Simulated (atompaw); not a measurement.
**How hard is this Mn PAW (atompaw) potential?**

atompaw 4.2.0.5 input, output lines left out:

```
Mn 25
GGA-PBESOL scalarrelativistic loggrid 1500 logderivrange -8 5 326
4 4 3 0 0 0
4 0 1.5
4 1 0
3 2 5.5
0 0 0
c
c
v
v
c
v
v
v
2
2.25 1.75 1.48 2.20
n
n
y
0.25
n
modrrkj vanderbiltortho besselshape
bessel
1.45
2.25
1.25
1.60
2.25
2.25
```

The pseudo-atom Hamiltonian at the reference potential is diagonalised in spherical Bessel functions j_l(qr) that vanish at 20 bohr, with q² up to the cutoff. All-electron valence levels (Ry): 3s -6.1232, 4s -0.3380, 3p -3.8387, 4p -0.0807, 3d -0.3612.

Question: How do the lowest levels (Ry) of each channel move with the cutoff, and are there ghosts?

Answer:

```csv
cutoff (Ry),s #1,s #2,p #1,p #2,d #1,f #1,f #2,Σ f·Δε (mRy)
8,-5.2333,-0.3089,-0.5048,0.0109,-0.1935,0.1093,0.2338,22749.5
12,-5.9515,-0.3355,-1.2333,-0.0246,-0.3414,0.1093,0.2338,16088.4
18,-6.1136,-0.3378,-2.9417,-0.0707,-0.3605,0.1093,0.2338,5405.4
21,-6.1204,-0.3379,-3.3583,-0.0767,-0.3606,0.1093,0.2338,2891.7
30,-6.1216,-0.3379,-3.7920,-0.0805,-0.3611,0.1093,0.2338,283.8
40,-6.1229,-0.3379,-3.8348,-0.0806,-0.3612,0.1093,0.2338,24.3
50,-6.1231,-0.3380,-3.8370,-0.0806,-0.3612,0.1093,0.2338,10.3
60,-6.1231,-0.3380,-3.8374,-0.0806,-0.3612,0.1093,0.2338,7.9
70,-6.1232,-0.3380,-3.8382,-0.0806,-0.3612,0.1093,0.2338,3.3
90,-6.1232,-0.3380,-3.8386,-0.0806,-0.3612,0.1093,0.2338,0.7
110,-6.1232,-0.3380,-3.8386,-0.0806,-0.3612,0.1093,0.2338,0.5
400,-6.1232,-0.3380,-3.8387,-0.0806,-0.3612,0.1093,0.2338,0.0
```

Result: no extra level below or beside the all-electron valence levels (s, p, d, f tested); 10 mRy is reached at 55 Ry and 1 mRy at 90 Ry.

Timing: the atompaw run behind this needed 8.2 s of wall time on one thread (processor not recorded).
